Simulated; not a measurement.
The structure below was handed to an optimiser as a first guess. TeH2, start shape: bent 90.

```xyz
3

Te     0.0000     0.0000    -0.8259
H      1.2388     0.0000     0.4129
H     -1.2388     0.0000     0.4129
```
Charge 0, spin multiplicity 1.

**Question.** Where does a relaxation with frozen-core CCSD(T)/def2-TZVP with def2 ECPs, restricted as run take it?

**Answer.** After 5 energy evaluations the energy has fallen by 0.149 eV and the intended bonds are there, in a shape that is bent, 91°. The end point (C2v): minimum.

Final distances Te1–H2 1.651 Å, Te1–H3 1.651 Å; angles at Te1 91°.

Frozen orbitals beyond the core potentials: 4. Bonds are judged by distance (1.2 times the sum of covalent radii, 1.32 for bridging hydrogen, 1.5 where pieces are held stiffly; atoms across a flat four-ring of two O, N, S or halogen bridges, and doubly bridged s-block atoms, are not joined).
